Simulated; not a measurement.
Cu+, 28 electrons, occupied as [Ar] 3d10. Calculated with a radial shooting solver on a logarithmic mesh with Libxc functionals: non-relativistic Kohn-Sham, LDA (Slater exchange, Perdew-Zunger correlation), spin-polarised, spherical densities, point nucleus.

Normalised radial functions P(r) = r R(r), r in bohr:

```
   r/bohr * 3s, o 3p (the largest magnitude, 1.31, reaches the edge; | marks zero, & curves that meet)
 0.003613                             o *
 0.005221                             o  *
 0.007604                             o   *
  0.01099                             |o    *
  0.01587                             |o     *
  0.02293                             | o     *
  0.03314                             |   o   *
  0.04788                             |    *o
  0.06917                             *         o
   0.1007                     *       |            o
   0.1456               *             |            o
   0.2103                 *           |      o
   0.3039                       o     | *
   0.4391         o                   |                   *
   0.6344    o                        |                          *
   0.9166         o                   |                   *
    1.335                   o         |       *
    1.929                          o  | *
    2.787                             &
    4.026                             &
```

3s: eigenvalue -119.02 eV, 2 radial nodes at r = 0.0693, 0.293 bohr, <r> = 0.725 bohr, 90 % of the charge inside 1.09 bohr. 3p: eigenvalue -79.632 eV, 1 radial node at r = 0.262 bohr, <r> = 0.756 bohr, 90 % of the charge inside 1.17 bohr.

Time and hardware: the run behind this took 0.14 s on one thread (processor not recorded).
